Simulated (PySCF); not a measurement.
Highest occupied level (eV) of eight silicon and germanium compounds: PBE beside PBE0, computed with PySCF for isolated molecules in the bases named; differences from unrounded values. The eight are the first of their class met in an unordered collection, after screening for sound electronic states; none was chosen by its value. Each molecule has one DFT geometry for both levels.

| molecule | basis | PBE0 | PBE | difference |
|---|---|---|---|---|
| methylsilylboronic acid (CH₇BO₂Si), SMILES OB([SiH2]C)O | def2-TZVP | -7.98 | -6.69 | 1.29 |
| C2H6FNOSi, SMILES N[SiH2]O/C=C/F | def2-TZVP | -6.50 | -5.25 | 1.25 |
| ClFH4SSi2, SMILES Cl[SiH2]S[SiH2]F | def2-TZVP | -8.24 | -7.02 | 1.22 |
| Ge(H)2(Et)(OH) (C2H8GeO), SMILES C[CH2][GeH2][OH] | def2-TZVP | -7.84 | -6.42 | 1.43 |
| C₂H₉NOSi₂, SMILES N(=C/CO[SiH3])/[SiH3] | def2-TZVP | -7.01 | -5.65 | 1.35 |
| C2H6O2Si, SMILES O=C(C)O[SiH3] | def2-TZVP | -8.25 | -6.58 | 1.66 |
| C2H7FOSi2, SMILES C=C[Si@@H](F)O[SiH3] | def2-TZVP | -8.35 | -7.22 | 1.13 |
| C2H6ClFSi, SMILES F[C@@H](Cl)C[SiH3] | def2-TZVP | -8.77 | -7.34 | 1.44 |

PBE lies below PBE0 in 0 and above it in 8 of the eight; the mean signed difference is 1.35 and the largest 1.66 eV.
